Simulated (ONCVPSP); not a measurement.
## Pseudopotential generation for einsteinium: ONCV, revPBE, scalar-relativistic.

The input file (ONCVPSP 4.0.1):

```
# ATOM AND REFERENCE CONFIGURATION
# atsym  z   nc   nv     iexc    psfile
  Es 99.00   13    4  -102130      upf
#
#   n    l    f
    1    0    2.00
    2    0    2.00
    2    1    6.00
    3    0    2.00
    3    1    6.00
    3    2   10.00
    4    0    2.00
    4    1    6.00
    4    2   10.00
    4    3   14.00
    5    0    2.00
    5    1    6.00
    5    2   10.00
    5    3   11.00
    6    0    2.00
    6    1    6.00
    7    0    0.50
#
# PSEUDOPOTENTIAL AND OPTIMIZATION
# lmax
    3
#
#   l,   rc,      ep,       ncon, nbas, qcut
    0    2.35    0.00    5    8    5.90
    1    2.15    0.00    5    8    6.80
    2    2.10    0.31    4    7    5.10
    3    1.45    0.00    3    8   12.70
#
# LOCAL POTENTIAL
# lloc, lpopt,  rc(5),   dvloc0
    4    5    1.30    0.00
#
# VANDERBILT-KLEINMAN-BYLANDER PROJECTORs
# l, nproj, debl
    0    2    0.40
    1    2    2.90
    2    2    2.20
    3    2    1.90
#
# MODEL CORE CHARGE
# icmod, fcfact, rcfact
    2    0.45    0.85
#
# LOG DERIVATIVE ANALYSIS
# epsh1, epsh2, depsh
   -4.00    5.00    0.02
#
# OUTPUT GRID
# rlmax, drl
    6.00    0.01
#
# TEST CONFIGURATIONS
# ncnf
    4
# nvcnf
#   n    l    f
    4
    5    3   11.00
    6    0    2.00
    6    1    6.00
    7    0    2.00
#
    4
    5    3   11.00
    6    0    2.00
    6    1    6.00
    7    0    1.00
#
    4
    5    3   11.00
    6    0    2.00
    6    1    6.00
    7    0    0.00
#
    4
    5    3   12.00
    6    0    2.00
    6    1    6.00
    7    0    0.00
#
```

Command:

```bash
oncvpsp.x < Es.dat > Es.out
```

Resulting log (shortened: citation, most of the input echo, consistency checks and plot data are left out):

```
ONCVPSP  (Optimized Norm-Conservinng Vanderbilt PSeudopotential)
scalar-relativistic version 4.0.1

#   n    l    f        energy (Ha)
    1    0    2.00    -5.1224666E+03
    2    0    2.00    -9.8600432E+02
    2    1    6.00    -7.9418278E+02
    3    0    2.00    -2.5489549E+02
    3    1    6.00    -2.0261159E+02
    3    2   10.00    -1.6274089E+02
    4    0    2.00    -6.7891463E+01
    4    1    6.00    -5.0891664E+01
    4    2   10.00    -3.5703430E+01
    4    3   14.00    -2.0244994E+01
    5    0    2.00    -1.5802126E+01
    5    1    6.00    -1.0381201E+01
    5    2   10.00    -5.2139137E+00
    5    3   11.00    -5.4971523E-01
    6    0    2.00    -2.5236525E+00
    6    1    6.00    -1.2861898E+00
    7    0    0.50    -4.5216506E-01

Reference configufation results
  iterations    27
  all-electron total energy (Ha)   -3.38312389D+04

Begin loop to  construct optimized pseudo wave functions
and semi-local pseudopoentials for all angular momenta

Calculating optimized projector #   1

 for l=   0

    Fraction of norm inside rc  0.985061
    Optimizing pswf for qcut=   5.90 a_B^-1,  ecut=  17.42 Ha
    Residual kinetic energy error=  5.67D-06 Ha

    Energy error per electron        Cutoff
         Ha          eV             Ha
         0.01000     0.27211        9.44
         0.00100     0.02721       12.63
         0.00010     0.00272       14.92
         0.00001     0.00027       17.16

Calculating optimized projector #   2

 for l=   0

    Fraction of norm inside rc  0.148724
    Optimizing pswf for qcut=   5.90 a_B^-1,  ecut=  17.42 Ha
    Residual kinetic energy error=  6.52D-06 Ha

    Energy error per electron        Cutoff
         Ha          eV             Ha
         0.01000     0.27211        7.90
         0.00100     0.02721       11.93
         0.00010     0.00272       14.72
         0.00001     0.00027       17.13

   Wellstate for l =  1  n =  8
     eigenvalue =   1.6138
     asymptotic potential =   2.1138
     half-point radius =  3.5293

Calculating optimized projector #   1

 for l=   1

    Fraction of norm inside rc  0.841188
    Optimizing pswf for qcut=   6.81 a_B^-1,  ecut=  23.17 Ha
    Residual kinetic energy error=  8.32D-06 Ha

    Energy error per electron        Cutoff
         Ha          eV             Ha
         0.01000     0.27211       12.70
         0.00100     0.02721       16.93
         0.00010     0.00272       20.05
         0.00001     0.00027       23.67

Calculating optimized projector #   2

 for l=   1

    Fraction of norm inside rc  0.115387
    Optimizing pswf for qcut=   6.81 a_B^-1,  ecut=  23.17 Ha
    Residual kinetic energy error=  1.64D-05 Ha

    Energy error per electron        Cutoff
         Ha          eV             Ha
         0.01000     0.27211       12.76
         0.00100     0.02721       17.84
         0.00010     0.00272       21.05
         0.00001     0.00027       24.34

WARNING wellstate: moderately localized bound state found for n= 6 l=  2
WARNING scattering state with energy  0.05000000
WARNING will be used for the first projector

   Wellstate for l =  2  n =  7
     eigenvalue =   0.0500
     asymptotic potential =   0.5500
     half-point radius =  6.9112

   Wellstate for l =  2  n =  8
     eigenvalue =   2.2500
     asymptotic potential =   2.7500
     half-point radius =  3.7061

Calculating optimized projector #   1

 for l=   2

    Fraction of norm inside rc  0.130380
    Optimizing pswf for qcut=   5.10 a_B^-1,  ecut=  13.00 Ha
    Residual kinetic energy error=  3.29D-05 Ha

    Energy error per electron        Cutoff
         Ha          eV             Ha
         0.01000     0.27211        4.19
         0.00100     0.02721        5.87
         0.00010     0.00272       10.24
         0.00001     0.00027       24.89

Calculating optimized projector #   2

 for l=   2

    Fraction of norm inside rc  0.103941
    Optimizing pswf for qcut=   5.10 a_B^-1,  ecut=  13.00 Ha
    Residual kinetic energy error=  2.78D-04 Ha

    Energy error per electron        Cutoff
         Ha          eV             Ha
         0.01000     0.27211        6.38
         0.00100     0.02721        8.16
         0.00010     0.00272       17.28
         0.00001     0.00027       37.79

   Wellstate for l =  3  n =  7
     eigenvalue =   1.3503
     asymptotic potential =   1.8503
     half-point radius =  4.1651

Calculating optimized projector #   1

 for l=   3

    Fraction of norm inside rc  0.774652
    Optimizing pswf for qcut=  12.70 a_B^-1,  ecut=  80.66 Ha
    Residual kinetic energy error=  1.43D-07 Ha

    Energy error per electron        Cutoff
         Ha          eV             Ha
         0.01000     0.27211       50.08
         0.00100     0.02721       58.77
         0.00010     0.00272       66.35
         0.00001     0.00027       71.87

Calculating optimized projector #   2

 for l=   3

    Fraction of norm inside rc  0.045642
    Optimizing pswf for qcut=  12.70 a_B^-1,  ecut=  80.66 Ha
    Residual kinetic energy error=  7.27D-08 Ha

    Energy error per electron        Cutoff
         Ha          eV             Ha
         0.01000     0.27211       42.48
         0.00100     0.02721       53.86
         0.00010     0.00272       62.63
         0.00001     0.00027       69.74

Construct Vanderbilt / Kleinmman-Bylander projectors

B matrix Hermiticity error, ll=   0
   1   2    2.7415E-04

  Orthonormal projector coefficients  1.2030E+01  1.5164E+00

B matrix Hermiticity error, ll=   1
   1   2   -3.4208E-04

  Orthonormal projector coefficients  1.0825E+01  1.3141E+00

B matrix Hermiticity error, ll=   2
   1   2    1.1315E-04

  Orthonormal projector coefficients  6.6493E+00  7.5368E-01

B matrix Hermiticity error, ll=   3
   1   2   -3.1062E-04

  Orthonormal projector coefficients -7.4288E+00 -1.9340E+00

Model core correction analysis
  based on d2Exc/dn_idn_j

d2excae - all-electron derivatives

   -1.535057D-02   -1.462369D-02   -1.080338D-02   -2.768042D-03
   -1.462355D-02   -2.178049D-02   -1.697989D-02   -1.837603D-03
   -1.080319D-02   -1.697982D-02   -2.007692D-02   -5.786937D-03
   -2.771329D-03   -1.837147D-03   -5.791347D-03   -3.096848D-02

d2excps - pseudofunction derivatives with no core correction

   -2.638126D-02   -2.207572D-02   -1.359031D-02   -3.499108D-03
   -2.207578D-02   -2.310309D-02   -1.704315D-02   -2.119377D-03
   -1.359018D-02   -1.704300D-02   -2.055395D-02   -5.835792D-03
   -3.502419D-03   -2.118486D-03   -5.840189D-03   -3.103915D-02

rms 2nd derivative error    3.964695E-03

amplitude prefactor, scale prefactor
    9.1429    1.2115

d2excps - pseudofunction derivatives with core correction

   -1.712935D-02   -1.592730D-02   -1.212301D-02   -2.832769D-03
   -1.592723D-02   -1.804080D-02   -1.602071D-02   -1.576758D-03
   -1.212282D-02   -1.602057D-02   -2.035210D-02   -5.719630D-03
   -2.836051D-03   -1.576288D-03   -5.724031D-03   -3.097353D-02

rms 2nd derivative error    1.277218E-03

Pseudoatom total energy -143.297636

Diagnostic tests using Vanderbilt-Kleinman-Bylander pseudopotentials
  1 or more projectors used as specified by nproj input data

   l    rcore       rmatch      e in        delta e   norm test  slope test

   0   2.3557475   2.4272731  -2.5236525  -0.0000017   1.0001331   1.0001167
   0   2.3557475   2.4272731  -0.4521651   0.0000012   1.0000221   1.0000138

   1   2.1535702   2.2189572  -1.2861898  -0.0000020   1.0000966   1.0001034
   1   2.1535702   2.2189572   1.6138102   0.0000419   1.0002903   1.0002903

   2   2.1026506   2.1664916   0.0500000   0.0000041   1.0001197   1.0001197
   2   2.1026506   2.1664916   2.2500000   0.0000195   1.0003711   1.0003711

   3   1.4510832   1.4951412  -0.5497152  -0.0000130   1.0002507   1.0002305
   3   1.4510832   1.4951412   1.3502848   0.0000130   1.0005482   1.0005482

 Testing for bound ghosts
   n   l    E NL Schr. Eq   E Basis Diag.   E Cutoff

   1   0       -2.523654       -2.523653     47.89
       0                       -1.639138     47.89  WARNING - GHOST(-)
   2   0       -0.452164       -0.445879     47.89

   2   1       -1.286192       -1.286185     65.46

   3   2       -0.348369       -0.339324     58.49

   4   3       -0.549728       -0.548069    184.74

 Testing for highly-localized positive-energy ghosts
       l    <radius>/rc     E Basis Diag.   E Cutoff

       1        0.507300        4.610557     65.46  WARNING - GHOST(+)

       2        0.884341        6.287111     58.49  WARNING - GHOST(+)

Test configuration 0

   n   l     f        eae           eps        diff
   1   0  2.0000-5122.46660231
   2   0  2.0000 -986.00431820
   2   1  6.0000 -794.18277926
   3   0  2.0000 -254.89548514
   3   1  6.0000 -202.61159337
   3   2 10.0000 -162.74089403
   4   0  2.0000  -67.89146334
   4   1  6.0000  -50.89166398
   4   2 10.0000  -35.70343031
   4   3 14.0000  -20.24499425
   5   0  2.0000  -15.80212559
   5   1  6.0000  -10.38120109
   5   2 10.0000   -5.21391374
   5   3 11.0000   -0.54971523   -0.54972822   -1.30D-05
   6   0  2.0000   -2.52365246   -2.52365415   -1.69D-06
   6   1  6.0000   -1.28618982   -1.28619184   -2.03D-06
   7   0  0.5000   -0.45216506   -0.45216386    1.20D-06

    Total energies and differences
      AE_ref= -3.38312389D+04  AE_tst= -3.38312389D+04  dif=  0.00D+00
      PS_ref= -1.43297636D+02  PS_tst= -1.43297636D+02  dif=  3.41D-13
      PSP excitation error= -3.41D-13

Test configuration 1

   n   l     f        eae           eps        diff
   1   0  2.0000-5122.08155033
   2   0  2.0000 -985.62083927
   2   1  6.0000 -793.79928340
   3   0  2.0000 -254.51335557
   3   1  6.0000 -202.22947438
   3   2 10.0000 -162.35874127
   4   0  2.0000  -67.50914399
   4   1  6.0000  -50.50931772
   4   2 10.0000  -35.32110082
   4   3 14.0000  -19.86280492
   5   0  2.0000  -15.41966124
   5   1  6.0000   -9.99840822
   5   2 10.0000   -4.83054024
   5   3 11.0000   -0.16551669   -0.16524789    2.69D-04
   6   0  2.0000   -2.13652091   -2.13681266   -2.92D-04
   6   1  6.0000   -0.90045206   -0.90063451   -1.82D-04
   7   0  2.0000   -0.14459531   -0.14461666   -2.14D-05

    Total energies and differences
      AE_ref= -3.38312389D+04  AE_tst= -3.38316779D+04  dif= -4.39D-01
      PS_ref= -1.43297636D+02  PS_tst= -1.43736994D+02  dif= -4.39D-01
      PSP excitation error=  3.58D-04

Test configuration 2

   n   l     f        eae           eps        diff
   1   0  2.0000-5122.32791375
   2   0  2.0000 -985.86629426
   2   1  6.0000 -794.04474972
   3   0  2.0000 -254.75802283
   3   1  6.0000 -202.47413578
   3   2 10.0000 -162.60342242
   4   0  2.0000  -67.75392369
   4   1  6.0000  -50.75411417
   4   2 10.0000  -35.56588802
   4   3 14.0000  -20.10750996
   5   0  2.0000  -15.66453540
   5   1  6.0000  -10.24348141
   5   2 10.0000   -5.07596848
   5   3 11.0000   -0.41157977   -0.41146743    1.12D-04
   6   0  2.0000   -2.38432626   -2.38443627   -1.10D-04
   6   1  6.0000   -1.14781298   -1.14790327   -9.03D-05
   7   0  1.0000   -0.34227582   -0.34229202   -1.62D-05

    Total energies and differences
      AE_ref= -3.38312389D+04  AE_tst= -3.38314370D+04  dif= -1.98D-01
      PS_ref= -1.43297636D+02  PS_tst= -1.43495890D+02  dif= -1.98D-01
      PSP excitation error=  1.52D-04

Test configuration 3

   n   l     f        eae           eps        diff
   1   0  2.0000-5122.61438786
   2   0  2.0000 -986.15131552
   2   1  6.0000 -794.32978176
   3   0  2.0000 -255.04182686
   3   1  6.0000 -202.75792909
   3   2 10.0000 -162.88724608
   4   0  2.0000  -68.03788763
   4   1  6.0000  -51.03809794
   4   2 10.0000  -35.84985443
   4   3 14.0000  -20.39135171
   5   0  2.0000  -15.94858422
   5   1  6.0000  -10.52779656
   5   2 10.0000   -5.36074147
   5   3 11.0000   -0.69653022   -0.69669966   -1.69D-04
   6   0  2.0000   -2.67171974   -2.67161932    1.00D-04
   6   1  6.0000   -1.43266757   -1.43255312    1.14D-04

    Total energies and differences
      AE_ref= -3.38312389D+04  AE_tst= -3.38309836D+04  dif=  2.55D-01
      PS_ref= -1.43297636D+02  PS_tst= -1.43042160D+02  dif=  2.55D-01
      PSP excitation error= -1.69D-04

Test configuration 4

   n   l     f        eae           eps        diff
   1   0  2.0000-5122.12547275
   2   0  2.0000 -985.65588497
   2   1  6.0000 -793.83461250
   3   0  2.0000 -254.53983884
   3   1  6.0000 -202.25589374
   3   2 10.0000 -162.38540724
   4   0  2.0000  -67.53602392
   4   1  6.0000  -50.53633225
   4   2 10.0000  -35.34800938
   4   3 14.0000  -19.88889132
   5   0  2.0000  -15.44664168
   5   1  6.0000  -10.02773723
   5   2 10.0000   -4.86487556
   5   3 12.0000   -0.23010971   -0.23003069    7.90D-05
   6   0  2.0000   -2.21058964   -2.20723411    3.36D-03
   6   1  6.0000   -1.00489188   -1.00519116   -2.99D-04

    Total energies and differences
      AE_ref= -3.38312389D+04  AE_tst= -3.38314399D+04  dif= -2.01D-01
      PS_ref= -1.43297636D+02  PS_tst= -1.43497018D+02  dif= -1.99D-01
      PSP excitation error= -1.64D-03
```

Note: ghosts flagged at negative energy: s at -44.6 eV; GHOST(+) flagged for p at 125.5 eV, d at 171.1 eV. A true bound ghost makes a file unfit for plane-wave use.

The run took about 8.2 s on one core of a shared server CPU.
